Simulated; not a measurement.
`O[SiH](F)C[SiH3]` and `BO[SiH](O)F` differ in one atom or group.

PBE0-D4/def2-TZVP geometries, multiplicity 1. Each molecule was computed in one conformer, which needn't be the lowest.

```csv
property,`O[SiH](F)C[SiH3]`
HOMO energy (B3LYP/def2-TZVPP) / eV,-8.53
HOMO–LUMO gap (B3LYP/def2-TZVPP) / eV,8.62
size of the dipole moment (ωB97M-V/def2-TZVPP) / D,2.29
HOMO–LUMO gap (PBE/def2-TZVPP) / eV,6.92
HOMO energy (PBE/def2-TZVPP) / eV,-7.36
size of the dipole moment (PBE/def2-TZVPP) / D,2.25
```

(1) Give the same properties after the change, and the shifts. (Best estimate.)

Results:

(1) Computed: 
```
                                          property  `BO[SiH](O)F`  shift
               HOMO energy (B3LYP/def2-TZVPP) / eV          -8.49   0.04
             HOMO–LUMO gap (B3LYP/def2-TZVPP) / eV           7.45  -1.17
size of the dipole moment (ωB97M-V/def2-TZVPP) / D           1.92  -0.37
               HOMO–LUMO gap (PBE/def2-TZVPP) / eV           5.37  -1.55
                 HOMO energy (PBE/def2-TZVPP) / eV          -7.19   0.17
    size of the dipole moment (PBE/def2-TZVPP) / D           1.92  -0.33
```

With PBE0 the HOMO rises by 0.07 eV and the LUMO falls by 1.18 eV, so the gap narrows by about 1.25 eV. PBE moves the HOMO by 0.17 eV and ωB97M-V by -0.07 eV. Dipoles are sizes alone; their direction can turn.

B3LYP here is the variant with VWN-RPA as its local correlation; programs differ in this.

Positive LUMOs are unbound, so they and the gaps depend on the basis.

Wall-clock times of runs on species here (9 to 12 atoms): PBE0-D4/def2-TZVPP single point (2 runs), 3 to 5.5 s each on 2 to 4 threads; B97M-V/def2-TZVPP single point, 11 s on 2 threads; PBE0-D4/def2-TZVP relaxation (2 runs), 66 to 72 s each on 2 to 4 threads; PBE0-D4/def2-TZVP vibrational analysis, 2.1 min on 2 threads. They ran on Arm Neoverse V1 or Arm Neoverse V2. The hosts were shared, and the program was a development build.
